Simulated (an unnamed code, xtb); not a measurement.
Molecule: BCl (charge 0, singlet). SMILES: [B]Cl

Atoms: B1, Cl2. Bonds: B1-Cl2.

Optimised bond lengths (Å) and angles (degrees) at several levels: GFN1-xTB with xtb; GFN2-xTB with xtb; HF/def2-TZVP with the unnamed code; r2SCAN/def2-TZVP with the unnamed code; B3LYP-D3(BJ)/def2-TZVP with the unnamed code; wB97X-V/def2-TZVP with the unnamed code; MP2/def2-TZVP with the unnamed code.

| coordinate | GFN1-xTB | GFN2-xTB | HF/def2-TZVP | r2SCAN/def2-TZVP | B3LYP-D3(BJ)/def2-TZVP | wB97X-V/def2-TZVP | MP2/def2-TZVP |
|---|---|---|---|---|---|---|---|
| B1-Cl2 | 1.694 | 1.579 | 1.718 | 1.724 | 1.721 | 1.716 | 1.712 |
